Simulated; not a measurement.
The numbers below are computed, except where a source is named.
Species: Au3+. Configuration: [Xe] 4f14 5d6 6s2 (not the ground configuration).

Code: a radial shooting solver on a logarithmic mesh with Libxc functionals. Model: scalar-relativistic Kohn-Sham, SCAN, spin-unpolarised, spherical densities, finite nucleus; meta-GGA in the generalised Kohn-Sham scheme; Fermi nuclear charge, rms radius 5.4371 fm.

Energy parts (hartree):
| part | energy |
|---|---|
| total | -19007.4613 |
| kinetic | 21257.4154 |
| electron-nucleus | -47162.6949 |
| Hartree | 7259.7841 |
| exchange-correlation | -361.9658 |

Orbitals (lengths in bohr, moments of r in powers of bohr; <r^-3> diverges for s and p1/2; r(max) is where P^2 peaks):
[
 {"orbital": "1s", "occ.": "2", "eigenvalue (hartree)": "-2972.517", "r(max)": "0.01042", "<r^-3>": "-", "<1/r>": "95.71", "<r>": "0.01687"},
 {"orbital": "2s", "occ.": "2", "eigenvalue (hartree)": "-526.9314", "r(max)": "0.06013", "<r^-3>": "-", "<1/r>": "22.47", "<r>": "0.07110"},
 {"orbital": "2p", "occ.": "6", "eigenvalue (hartree)": "-455.7057", "r(max)": "0.04981", "<r^-3>": "25500", "<1/r>": "19.98", "<r>": "0.06424"},
 {"orbital": "3s", "occ.": "2", "eigenvalue (hartree)": "-126.1272", "r(max)": "0.1694", "<r^-3>": "-", "<1/r>": "8.335", "<r>": "0.1837"},
 {"orbital": "3p", "occ.": "6", "eigenvalue (hartree)": "-105.3480", "r(max)": "0.1688", "<r^-3>": "5837", "<1/r>": "7.598", "<r>": "0.1850"},
 {"orbital": "3d", "occ.": "10", "eigenvalue (hartree)": "-83.08996", "r(max)": "0.1378", "<r^-3>": "723.1", "<1/r>": "7.142", "<r>": "0.1678"},
 {"orbital": "4s", "occ.": "2", "eigenvalue (hartree)": "-28.92257", "r(max)": "0.3828", "<r^-3>": "-", "<1/r>": "3.564", "<r>": "0.4068"},
 {"orbital": "4p", "occ.": "6", "eigenvalue (hartree)": "-22.07741", "r(max)": "0.4026", "<r^-3>": "1402", "<1/r>": "3.222", "<r>": "0.4331"},
 {"orbital": "4d", "occ.": "10", "eigenvalue (hartree)": "-13.82420", "r(max)": "0.4103", "<r^-3>": "152.4", "<1/r>": "2.887", "<r>": "0.4581"},
 {"orbital": "5s", "occ.": "2", "eigenvalue (hartree)": "-5.68170", "r(max)": "0.8440", "<r^-3>": "-", "<1/r>": "1.470", "<r>": "0.9191"},
 {"orbital": "4f", "occ.": "14", "eigenvalue (hartree)": "-4.69787", "r(max)": "0.3759", "<r^-3>": "29.42", "<1/r>": "2.465", "<r>": "0.4974"},
 {"orbital": "5p", "occ.": "6", "eigenvalue (hartree)": "-3.83785", "r(max)": "0.9469", "<r^-3>": "245.1", "<1/r>": "1.261", "<r>": "1.051"},
 {"orbital": "5d", "occ.": "6", "eigenvalue (hartree)": "-1.72110", "r(max)": "1.157", "<r^-3>": "17.14", "<1/r>": "0.9389", "<r>": "1.384"},
 {"orbital": "6s", "occ.": "2", "eigenvalue (hartree)": "-1.36149", "r(max)": "1.978", "<r^-3>": "-", "<1/r>": "0.5900", "<r>": "2.174"}
]

The highest occupied level is 6s at -37.048 eV. Summed over all electrons, <r^2> = 42.08 bohr^2, which gives a Langevin (diamagnetic) susceptibility term of -33.3 x 10^-6 cm^3/mol. The electron density at the nucleus is 2.301e+06 e/bohr^3 (large components only).

Empty levels of this run are not shown, since the potential may be unsettled where no density lies.

The run behind this took 0.2 s (wall time) on one thread (processor not recorded).
